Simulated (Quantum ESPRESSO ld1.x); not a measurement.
Task: Coherent X-ray form factor from a spherical all-electron density. Method: Dirac Kohn-Sham, revPBE, spin-unpolarised, spherical densities, point nucleus; computed with ld1.x of Quantum ESPRESSO 7.5.

sin(theta)/lambda (1/angstrom),f0 (electrons)
0.05,96.258
0.1,94.126
0.15,90.858
0.2,86.803
0.25,82.330
0.3,77.755
0.4,69.151
0.5,61.866
0.6,55.902
0.8,46.828
1,40.170
1.25,33.865
1.5,28.843
2,21.153

The species is in the configuration that NIST lists as its ground one. Which atom or ion scatters so?

Result: The nobelium ion No5+, [Rn] 5f11. Extrapolating in s^2 from the first two rows gives f0(0) = 97.0, near the electron count 97; among species with that count, the fall with angle is slower the higher Z, and the table is that of Z = 102; from so few rows the species is fixed only to a neighbour or two.

Timing: the calculation behind this took 1 s of wall time on one thread (processor not recorded).
